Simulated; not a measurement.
Reactions of `C#CC(C)O`.

Gas-phase electronic energies from the program, PBE0-D4/def2-TZVP geometries. CCSD(T)/CBS adds triple-zeta CCSD(T) − MP2 to the extrapolated MP2 energy (def2 sets, frozen cores). This one scheme is used for every species. Functionals use def2-TZVPP. Triplets are unrestricted, without spin–orbit coupling. Each species was taken in one conformer, which may not be the lowest.

```json
{"reaction": "`C#CC(C)O` + `N=CO` → `C#COC=N` + ethanol", "HF/CBS(def2) (eV)": "1.02", "ωB97X-V (eV)": "0.97"}
{"reaction": "`C#CC(C)O` → `C=C=C(C)O`", "HF/CBS(def2) (eV)": "-0.14", "ωB97X-V (eV)": "-0.27"}
{"reaction": "`C#CC(C)O` → `CC#COC`", "HF/CBS(def2) (eV)": "0.52", "ωB97X-V (eV)": "0.56"}
{"reaction": "`C#CC(C)O` → `C=C=CCO`", "HF/CBS(def2) (eV)": "-0.02", "ωB97X-V (eV)": "-0.06"}
{"reaction": "`C#CC(C)O` + `NCN` → `C#CNCN` + ethanol", "HF/CBS(def2) (eV)": "0.24", "ωB97X-V (eV)": "0.25"}
{"reaction": "`C#CC(C)O` → `OC1=CCC1`", "HF/CBS(def2) (eV)": "-0.27", "ωB97X-V (eV)": "-0.59"}
{"reaction": "`C#CC(C)O` + SiH₄ → `C#CC(C)[SiH3]` + H₂O", "HF/CBS(def2) (eV)": "-0.56", "ωB97X-V (eV)": "-0.68"}
{"reaction": "`C#CC(C)O` → `C#CCO` + `[CH2]` (triplet)", "HF/CBS(def2) (eV)": "3.13", "ωB97X-V (eV)": "4.78"}
{"reaction": "`C#CC(C)O` → `C1=CCOC1`", "HF/CBS(def2) (eV)": "-0.87", "ωB97X-V (eV)": "-1.03"}
{"reaction": "`C#CC(C)O` + H₂S → `C#CC(O)S` + CH₄", "HF/CBS(def2) (eV)": "0.27", "ωB97X-V (eV)": "0.15"}
```

Question: Give the CCSD(T)/CBS values in the same order. (Best estimate.)

Answer: The calculation gave: 1.04, -0.17, 0.70, 0.02, 0.34, -0.41, -0.80, 4.68, -0.82, 0.15 eV.

Largest T1 diagnostic: 0.015, for `C#COC=N`.

Wall-clock times of runs on species here (3 to 13 atoms): PBE0-D4/def2-TZVPP single point (19 runs), 0.2 to 3.8 s each; wB97X-V/def2-TZVPP single point (19 runs), 0.45 to 11 s each; PBE0-D4/def2-TZVP relaxation (19 runs), 0.6 to 44 s each; CCSD(T)/def2-TZVPP single point (19 runs), 0.3 s to 3.6 min each; PBE0-D4/def2-TZVP vibrational analysis (17 runs), 0.8 s to 3.6 min each. They ran on 2 to 4 threads of various AMD EPYC, Arm Neoverse and Intel Xeon processors (where recorded). Some hosts were shared, and the program was a development build.
